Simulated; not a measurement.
**Calibrating B3LYP-D4/def2-TZVPP on molecular compounds of S**

The atomisation energy (no zero-point term) in kJ/mol of 6 molecular compounds of S: x at B3LYP-D4/def2-TZVPP, y at CCSD(T)/CBS estimate. Shapes, held fixed at every level: PBE0-D4/def2-TZVP. Flexible molecules stand in one conformer, not always the lowest. Programs: an electronic-structure code.

| molecule | x (kJ/mol) | y (kJ/mol) |
| --- | --- | --- |
| CH6S2Si (SMILES CSS[SiH3]) | 3182 | 3191 |
| C2H8SSi (SMILES CCS[SiH3]) | 4154 | 4160 |
| CH5BO2S2 (SMILES CSSB(O)O) | 4281 | 4292 |
| C3H8S2 (methyl ethyl disulfide) | 4722 | 4721 |
| C3H10SSi (SMILES CCS[SiH2]C) | 5433 | ? |
| C5H10S (allyl ethyl sulfide) | 6314 | 6305 |

Q: Fit y = c + s·x to the known rows and predict y for C3H10SSi.

A: 
1. Means of the 5 rows: x = 4530.60, y = 4533.8.
2. Σ(Δx)² = 5239999, Σ(Δx·Δy) = 5206615, so the slope is 5206615/5239999 = 0.99363.
3. Intercept: 4533.8 − (0.99363) × 4530.60 = 32.1. The largest residual of the fit is 6.2.
4. C3H10SSi: 32.1 + 0.99363 × 5433 = 5430 kJ/mol.

CCSD(T)/CBS estimate gives 5437 kJ/mol, so the prediction is off by -7 kJ/mol, about the largest residual. Uncorrected, B3LYP-D4/def2-TZVPP misses C3H10SSi by -4 kJ/mol, and the other rows by 7 on average. The line makes this one worse. Left out in turn, the other rows are missed by 5 kJ/mol on average. The CBS estimate extrapolates MP2 from def2-TZVPP and def2-QZVPP and adds CCSD(T) − MP2 in the triple-zeta set, cores frozen.

Cost: 18 timed runs behind this (inputs of 10 to 16 atoms) took 2.7 s to 5.8 min of wall time each (median 7.3 s), on 2 to 4 threads of various AMD EPYC, Arm Neoverse and Intel Xeon processors (where recorded), plus one NVIDIA H100 GPU for 8 of the runs. Some hosts and some GPUs were shared, and the program was a development build.
